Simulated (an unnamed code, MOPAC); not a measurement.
nanodot Si35H35(vinyl), monohydride site nearest the centre, neutral singlet in the gas phase. 

Z-matrix (Å, degrees):
```
Si
Si 1 2.3456
Si 1 2.3481 2 109.55
Si 1 2.3481 2 109.04 3 -120.04
Si 1 2.3485 2 109.27 4 -119.78
Si 5 2.3535 1 109.41 2 59.69
H 6 1.5123 5 108.27 1 179.95
Si 2 2.3535 1 109.72 3 59.89
H 8 1.5116 2 108.48 1 -179.74
Si 5 2.3538 1 109.20 2 179.76
H 10 1.5122 5 108.39 1 179.94
Si 3 2.3539 1 109.18 2 -179.94
H 12 1.5122 3 108.46 1 179.97
Si 5 2.3541 1 109.32 2 -60.15
H 14 1.5122 5 108.30 1 -179.85
Si 4 2.3542 1 109.38 2 60.37
H 16 1.5123 4 108.20 1 179.79
Si 3 2.3543 1 109.25 2 60.03
H 18 1.5122 3 108.29 1 179.84
Si 4 2.3543 1 109.11 2 -179.79
H 20 1.5122 4 108.44 1 -179.93
Si 3 2.3544 1 109.29 2 -59.84
H 22 1.5122 3 108.23 1 179.84
Si 2 2.3544 1 109.41 3 -59.87
H 24 1.5131 2 108.36 1 179.86
Si 4 2.3550 1 109.23 2 -59.66
H 26 1.5123 4 108.12 1 180.00
Si 6 2.3551 7 109.90 5 -119.72
H 28 1.5126 6 109.15 7 -61.94
Si 6 2.3556 7 109.67 5 119.63
H 30 1.5123 6 109.11 7 61.87
Si 24 2.3559 25 109.48 2 119.70
H 32 1.5124 24 109.17 25 62.16
Si 2 2.3559 1 110.53 3 179.82
C 34 1.8851 2 107.73 1 178.24
C 35 1.3491 34 125.01 2 124.46
H 36 1.1044 35 121.85 34 -179.91
H 36 1.1046 37 116.13 35 179.95
H 35 1.1077 36 118.59 37 -0.03
Si 16 2.3560 17 109.59 4 119.63
H 40 1.5123 16 109.05 17 62.05
Si 34 2.3561 35 111.93 39 -175.51
H 42 1.5131 34 109.45 35 -62.49
Si 8 2.3561 9 109.80 2 119.86
H 44 1.5124 8 109.27 9 62.26
Si 44 2.3557 45 110.18 16 -119.56
H 46 1.5093 44 110.19 45 -56.60
H 46 1.5099 47 107.99 38 127.17
Si 24 2.3562 25 109.44 39 -80.15
H 49 1.5124 24 109.18 25 -62.17
Si 49 2.3562 50 110.36 14 121.20
H 51 1.5093 49 110.11 50 -58.75
H 51 1.5103 52 108.12 49 -119.68
Si 40 2.3563 41 110.24 16 120.77
H 54 1.5095 40 109.90 41 59.66
H 54 1.5095 55 108.30 40 120.02
Si 20 2.3564 21 109.55 4 119.65
H 57 1.5123 20 109.10 21 61.76
Si 32 2.3564 33 110.27 18 -120.86
H 59 1.5095 32 109.89 33 59.66
H 59 1.5096 60 108.27 32 119.94
Si 59 2.3564 60 109.93 61 120.13
H 62 1.5124 59 110.13 60 -59.36
Si 14 2.3564 15 109.55 5 -119.47
H 64 1.5123 14 109.14 15 -61.95
Si 54 2.3564 55 109.88 56 120.05
H 66 1.5123 54 110.21 55 -59.60
Si 57 2.3565 58 110.19 20 120.54
H 68 1.5095 57 109.81 58 -59.44
H 68 1.5095 69 108.27 57 -120.00
Si 10 2.3566 11 109.53 5 119.50
H 71 1.5123 10 109.13 11 61.85
Si 64 2.3567 65 110.19 18 120.69
H 73 1.5095 64 109.85 65 -59.46
H 73 1.5095 74 108.28 64 -119.97
```
Charge 0, multiplicity 1.

All levels are single points at this geometry (PBE-D3(BJ)/def2-SVP); Pople sets use spherical d functions. Orbital energies aren't observables, and empty levels follow the basis.

```json
[
 {"level": "PBE-D3(BJ)/def2-SVP in the unnamed code", "HOMO (eV)": "-6.00", "LUMO (eV)": "-2.39", "gap (eV)": "3.61", "dipole (D)": "0.95", "vertical IE, Delta-SCF (eV)": "–"},
 {"level": "PBE0-D3(BJ)/def2-SVP in the unnamed code", "HOMO (eV)": "-6.94", "LUMO (eV)": "-1.77", "gap (eV)": "5.17", "dipole (D)": "0.97", "vertical IE, Delta-SCF (eV)": "–"},
 {"level": "AM1 in MOPAC", "HOMO (eV)": "-9.42", "LUMO (eV)": "-1.78", "gap (eV)": "7.63", "dipole (D)": "0.60", "vertical IE, Delta-SCF (eV)": "–"},
 {"level": "PM3 in MOPAC", "HOMO (eV)": "-8.23", "LUMO (eV)": "-2.83", "gap (eV)": "5.40", "dipole (D)": "0.44", "vertical IE, Delta-SCF (eV)": "–"},
 {"level": "PM6 in MOPAC", "HOMO (eV)": "-8.36", "LUMO (eV)": "-2.37", "gap (eV)": "5.98", "dipole (D)": "1.27", "vertical IE, Delta-SCF (eV)": "–"},
 {"level": "PM7 in MOPAC", "HOMO (eV)": "-9.24", "LUMO (eV)": "-0.71", "gap (eV)": "8.52", "dipole (D)": "0.63", "vertical IE, Delta-SCF (eV)": "–"}
]
```

The unnamed code is a program for electronic structure.
